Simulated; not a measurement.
**A barrier at the coupled-cluster level**

Start structure (C₂H₁₀ClNSi, closed shell), relaxed at PBE0-D4/def2-TZVP:

```
15
angstrom
Si -0.8793 1.0137 -1.1597
H 0.0742 2.0964 -0.8171
H -0.3407 -0.1941 -1.8317
H -2.0664 0.8466 -0.2868
Cl -1.8278 1.9277 -2.8347
H -0.0509 0.6646 1.3681
N 0.1289 0.0313 0.5960
C 1.5647 -0.0653 0.3749
C -0.4791 -1.2608 0.8795
H 2.0875 -0.5323 1.2171
H 1.9761 0.9298 0.2041
H 1.7416 -0.6657 -0.5202
H -0.0151 -1.7631 1.7357
H -1.5438 -1.1290 1.0743
H -0.3698 -1.8997 0.0004
```

The step: SiH₃Cl ([SiH3][Cl]) + C₂H₇N (CNC) → C₂H₈ClNSi (CN(C)[SiH2]Cl) + H₂; bonds formed: Si1–N7, H2–H6; bonds broken: Si1–H2, H6–N7. Computed with an electronic-structure code (basis: def2-TZVPP and def2-QZVPP); correlated methods freeze the cores. Extrapolation: Hartree–Fock as exp(−7.88 √X), correlation as X^−2.97. Energies below are by CCSD(T) at an estimated basis limit (MP2 extrapolated from triple and quadruple zeta, plus CCSD(T) − MP2 in triple zeta).

Question: What are the electronic barrier and the energy of the step, from the start structure to the end structure? (Judge from chemistry; the value comes from the calculation.)

Answer: Computed: Barrier 2.029 eV; step energy -0.085 eV (downhill); reverse barrier, their difference, 2.114 eV. Barrier and step energy count from the start structure, the reverse barrier from the end structure.

The saddle point: One imaginary mode of 1423i cm⁻¹.
| pair | start (Å) | saddle (Å) | end (Å) |
| --- | --- | --- | --- |
| Si1–N7 | 2.25 | 1.86 | 1.70 |
| H2–H6 | 2.62 | 1.08 | 0.75 |
| Si1–H2 | 1.48 | 1.86 | 4.53 |
| H6–N7 | 1.01 | 1.26 | 3.50 |

Zero-point energy (harmonic, PBE0-D4): ZPE is 3.337 eV at the start and 3.164 eV at the saddle, so the barrier goes from 2.029 to 1.856 eV.

First-order rate constant out of the start structure at 298 K by transition-state theory, with harmonic vibrational free energies alone and no tunnelling: ΔA‡ = 1.866 eV, so k = (kB T/h) exp(−ΔA‡/kB T) ≈ 10^-19 s⁻¹ (an order of magnitude at best: rotation, the number of equivalent paths and anharmonicity are left out).

T1 diagnostic: at most 0.011.

Labels in which every atom is bracketed show which atoms are joined, not bond orders.

For scale, one of the runs: CCSD(T)/def2-TZVPP, 317 basis functions, launched by `dft run in.yaml --threads 8 --pin off --events-out ev --progress --plain --max-ram 19148MiB`. The run took 3.6 min on 8 CPU threads of an Arm Neoverse V2 (shared host), with 12 GiB of host memory at its peak.
